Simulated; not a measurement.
All-electron atom: H in 1s1. Method: Dirac Kohn-Sham, exchange-only LDA, spin-unpolarised, spherical densities, point nucleus; computed with a radial shooting solver on a logarithmic mesh with Libxc functionals.

X-ray form factor f0, the Fourier transform of the density (f0(0) = 1):

| sin(theta)/lambda (1/angstrom) | f0 (electrons) |
|---|---|
| 0.05 | 0.929 |
| 0.1 | 0.759 |
| 0.15 | 0.569 |
| 0.2 | 0.408 |
| 0.25 | 0.288 |
| 0.3 | 0.203 |
| 0.4 | 0.104 |
| 0.5 | 0.056 |
| 0.6 | 0.033 |
| 0.8 | 0.013 |
| 1 | 0.006 |
| 1.25 | 0.002 |
| 1.5 | 0.001 |
| 2 | 0.000 |

Run time: the run behind this needed 0.03 s of wall time on one thread (processor not recorded).
